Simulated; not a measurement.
Species: Mc. Configuration: [Rn] 5f14 6d9 7s2 7p3 6f1 (a chosen configuration; the ground configuration is not known). Calculated with a radial shooting solver on a logarithmic mesh with Libxc functionals: Dirac Kohn-Sham, LDA (Slater exchange, Perdew-Wang correlation), spin-unpolarised, spherical densities, point nucleus; open shells fill j = l - 1/2 first.

X-ray form factor f0, the Fourier transform of the density (f0(0) = 115):

sin(theta)/lambda (1/angstrom)  f0 (electrons)
0.05                                   112.547
0.1                                    108.868
0.15                                   103.830
0.2                                     98.362
0.25                                    92.971
0.3                                     87.881
0.4                                     78.817
0.5                                     71.118
0.6                                     64.534
0.8                                     54.001
1                                       46.189
1.25                                    39.120
1.5                                     33.926
2                                       26.139

The calculation behind this took 0.25 s (wall time) on one thread (processor not recorded).
